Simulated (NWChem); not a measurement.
```tsv
	SMILES	formula	geometry optimised at
A	[Cl][Ga]([Cl])[SeH]	GaHSeCl2	PBE0/def2-SVP
B	[SH][ZrH2][SH]	ZrH4S2	PBE0/def2-SVP
C	[Cl][Al]([Cl])[SeH]	AlHSeCl2	PBE0/def2-SVP
D	[SiH2](S)S	SiH4S2	PBE0/def2-SVP
```

Q: Rank by lowest singlet excitation energy, lowest first, as NWChem gives it at B3LYP/def2-SVPD, TDA; def2 core potentials past Kr. Flexible species stand in one conformer each, which need not be the lowest.

A: B (3.95 eV), A (4.49 eV), C (4.99 eV), D (5.62 eV)
